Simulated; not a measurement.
Here is a job for the program.
Input:
```yaml
crystal:
  periodic: [false, false, false]
  atoms:
    - {symbol: F, position_ang: [0.70100000, 0.00000000, 0.00000000]}
    - {symbol: F, position_ang: [-0.70100000, 0.00000000, 0.00000000]}
basis:
  gaussian:
    orbitals: def2-TZVP
hamiltonian:
  xc: r2scan
magnetization: {spin_polarized: true, initial_magnetization: 2}
```

Problem. What does this run give for the <S^2>, total energy, number of basis functions?

Solution. The two unpaired electrons make this the triplet, an excited state of F2, whose ground state is a singlet. 
```
Item                              Value
-------------------------  ------------
<S^2>                             2.008
total energy               -199.4087 Eh
number of basis functions            62
```
